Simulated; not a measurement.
H3BGeO, SMILES `[BH2][Ge][OH]` (charge 0, multiplicity 3).

Cartesian coordinates (Å):
```xyz
6

B     -1.3597    -0.0601    -0.0070
Ge     0.5135    -0.8077     0.1267
O      1.7894     0.4440    -0.0452
H     -2.2636    -0.8167     0.0956
H     -1.3761     1.1149    -0.1830
H      2.6965     0.1256     0.0129
```
Charge 0, spin multiplicity 3.

Problem. Give the CASSCF energy and the corrected energy, with no orbitals frozen, for SC-NEVPT2@CASSCF(2e,2o)/cc-pVTZ // B3LYP-D3(BJ)/def2-TZVP.

Solution. 
- CASSCF energy: -2176.6861 Ha
- corrected energy: -2177.1933 Ha
